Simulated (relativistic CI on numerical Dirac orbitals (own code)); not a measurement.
**Slater and spin-orbit integrals, Bh¹⁹⁺**

Method of calculation: Dirac-Coulomb-Breit CI, orbitals from a KLI potential per configuration, model QED, unscaled Slater integrals (own radial code, finite nucleus).

Slater integrals F^k, G^k are unscaled and averaged over j, outside the closed core [Kr] 4d10 4f14 5p6 5d10; ζ comes from projecting the Hamiltonian with its Breit term on Σ l·s of the shell.

- 5s2.5f8.6s2: F^2(5f,5f) = 143430, F^4(5f,5f) = 96993, F^6(5f,5f) = 72665, ζ(5f) = 11067 cm⁻¹; <r>(5f) = 0.7146, <r^2>(5f) = 0.5822 (bohr units).
- 5s2.5f10: F^2(5f,5f) = 142330, F^4(5f,5f) = 96207, F^6(5f,5f) = 72046, ζ(5f) = 10739 cm⁻¹; <r>(5f) = 0.7205, <r^2>(5f) = 0.5919 (bohr units).
- 5s2.5f9.6s: F^2(5f,5f) = 142870, F^4(5f,5f) = 96590, F^6(5f,5f) = 72347, ζ(5f) = 10902, G^3(5f,6s) = 57997 cm⁻¹; <r>(5f) = 0.7176, <r^2>(5f) = 0.5871, <r>(6s) = 0.9342, <r^2>(6s) = 0.9667 (bohr units).

Averages of the first 8 configurations, taken without configuration mixing, which lowers the lowest level and can move excited configurations by several eV; other configurations of the list can lie among them:

```json
{"Configuration": "5s2.5f8.6s2", "Parity": "even", "States": "3003", "Average energy above the lowest level (eV)": "18.3"}
{"Configuration": "5s2.5f10", "Parity": "even", "States": "1001", "Average energy above the lowest level (eV)": "84.6"}
{"Configuration": "5s2.5f9.6s", "Parity": "odd", "States": "4004", "Average energy above the lowest level (eV)": "50.3"}
{"Configuration": "5s2.5f7.6s2.7s", "Parity": "odd", "States": "6864", "Average energy above the lowest level (eV)": "177.0"}
{"Configuration": "5s2.5f9.7s", "Parity": "odd", "States": "4004", "Average energy above the lowest level (eV)": "237.9"}
{"Configuration": "5s2.5f6.6s2.7s2", "Parity": "even", "States": "3003", "Average energy above the lowest level (eV)": "344.4"}
{"Configuration": "5s2.5f8.7s2", "Parity": "even", "States": "3003", "Average energy above the lowest level (eV)": "399.8"}
{"Configuration": "5s.5f10.6s", "Parity": "even", "States": "4004", "Average energy above the lowest level (eV)": "664.2"}
```

The calculation behind this took 2.6 s of wall time on one thread (processor not recorded).
